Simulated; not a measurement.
# A rate constant, worked out

An elementary step of CH$_{5}$BFN, closed shell (CH₅BFN ([CH3][B]([NH2])[F]) → CH₄BN ([CH3][B][NH]) + HF; B–F, N–H broken or loosened, F–H formed or tightened). The start structure is the reactant molecule, and the electronic barrier above it is 3.173 eV by CCSD(T) at an estimated basis limit (MP2 extrapolated from triple and quadruple zeta, plus CCSD(T) − MP2 in triple zeta). Computed with an electronic-structure code (basis: def2-TZVPP and def2-QZVPP); correlated methods freeze the cores. Extrapolation: Hartree–Fock as exp(−7.88 √X), correlation as X^−2.97. Harmonic wavenumbers at PBE0-D4/def2-TZVP, in cm⁻¹:

Start: 109, 320, 413, 449, 485, 615, 773, 861, 908, 910, 1276, 1374, 1393, 1456, 1475, 1632, 3048, 3113, 3137, 3634, 3741.

Saddle: 736i, 126, 240, 355, 443, 507, 673, 810, 894, 895, 977, 1026, 1324, 1445, 1448, 1769, 2035, 3061, 3141, 3144, 3757.

(1) Work out the transition-state-theory rate constant at 400 K from these numbers alone (harmonic vibrations; rotation, path degeneracy and anharmonicity left out), and the Wigner tunnelling factor. Use 1 cm⁻¹ = 1.2398 × 10⁻⁴ eV and k_B = 8.617 × 10⁻⁵ eV/K.

The T1 diagnostic stays at or below 0.015.

## Answers

(1) Zero-point energies, half the sums: start 31122/2 cm⁻¹ = 1.9293 eV; saddle, real modes only, 28070/2 cm⁻¹ = 1.7401 eV.
Barrier with zero-point energy: 3.173 + 1.7401 − 1.9293 = 2.9838 eV.
k_BT = 0.03447 eV, so the barrier is 86.56 k_BT.
Vibrational partition functions from the zero-point level, ln q = −Σ ln(1 − exp(−hν/k_BT)): start 2.518, saddle 2.596.
k = (k_BT/h) exp(ln q‡ − ln q) exp(−E0/k_BT), with log₁₀(k_BT/h in s⁻¹) = 12.92: log₁₀ k = 12.92 + (0.078 − 86.56)/2.3026 = -24.64, so k ≈ 2 × 10^(-25) s⁻¹.
Wigner factor: 1 + (hν‡/k_BT)²/24 = 1 + (2.65)²/24 = 1.29. A change of 1 kcal/mol (0.043 eV) in the barrier would change k by a factor of 3.5 at this temperature.

Labels in which every atom is bracketed show which atoms are joined, not bond orders.

For scale, one of the runs: CCSD(T)/def2-TZVPP, 194 basis functions, launched by `dft run in.yaml --threads 2 --pin off --events-out ev --progress --plain --max-ram 4352MiB`. Time: 69 s of wall clock on 2 CPU threads of an Arm Neoverse V1; the host was shared. Peak host memory: 2.4 GiB.
